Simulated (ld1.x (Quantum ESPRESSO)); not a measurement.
The numbers below are computed, except where a source is named.
# Pseudopotentials across the periodic table

Generated with ld1.x 7.5 (TM, RRKJ, ultrasoft, PAW), atompaw 4.2 or ONCVPSP 4.0.1. The cutoff is in Ry: for ld1.x and atompaw files where the sum of valence levels is converged to 10 mRy in a Bessel basis, for ONCV files where the hardest occupied wave has 1 mHa per electron of residual kinetic energy. The error is the largest all-electron minus pseudo excitation energy over each file’s own test configurations (ionisations up to +4, promotions, holes and added fractions of an electron), all of which were solved. The labels leave out finer settings (local radius, basis sizes, second energies), which also bear on the numbers. Spin-polarised tests are not counted. The rows are a selection from randomly drawn settings: files with unsolved tests, undetermined cutoffs or missed reference levels are left out.

A true bound ghost makes a file unfit for plane-wave use even where its test errors are small: the radial tests pick states by their node count and pass the ghost by.

| element | potential | cutoff (Ry) | largest error (meV) | bound ghosts |
| --- | --- | --- | --- | --- |
| H | TM, PBE, scalar-relativistic, rc 1.40 (s), local s, core correction no, reference 1s0.75 | 18 | +0.8 | none |
| Ne | RRKJ, PBE, scalar-relativistic, rc 0.60/0.80 (sp), local p, core correction yes, reference 2s2 2p6 | 230 | +134 | none |
| Se | ultrasoft, LDA (PZ), fully relativistic, rc 1.80/1.60/1.65 (spd), local smoothed, core correction yes, reference 4s1 4p5 | 10 | -28 | none |
| Sm | TM, PBE, scalar-relativistic, rc 2.25/2.45/2.60 (spd), local s, core correction yes, reference 5s2 5p6 5d0 6s0 6p0 | 21 | +1490 | none |
| Os | ultrasoft, PBEsol, scalar-relativistic, rc 2.50/3.05/2.00 (spd), local smoothed, core correction yes, reference 5d6 6s1.75 6p0.25 | 25 | -66 | s, p |
| Po | TM, PBE, scalar-relativistic, rc 1.90/2.45/1.70 (spd), local smoothed, core correction no, reference 5d10 6s2 6p4 | 60 | +79 | s |

(1) Fill in the row for I: TM, PBE, scalar-relativistic, rc 1.40/1.95/1.80 (spd), local p, core correction no, reference 5s2 5p4.

(2) Fill in the row for Tl: TM semilocal, PBE, scalar-relativistic, rc 2.20/2.90/2.15 (spd), local s, core correction yes, reference 5d10 6s1.75 6p1.25.

(3) Fill in the row for K: RRKJ, BP86, scalar-relativistic, rc 3.05/4.00/4.20 (spd), local s, core correction no, reference 3d0 4s0.5 4p0.

Results:

(1) cutoff 70 Ry, largest error -14 meV, bound ghosts: d.

(2) cutoff 45 Ry, largest error -90 meV, bound ghosts: none.

(3) cutoff 6 Ry, largest error +117 meV, bound ghosts: none.

Cost: 9 timed runs behind this needed 0.19 to 2.6 s of wall time each (median 1.7 s), on one thread (processor not recorded).
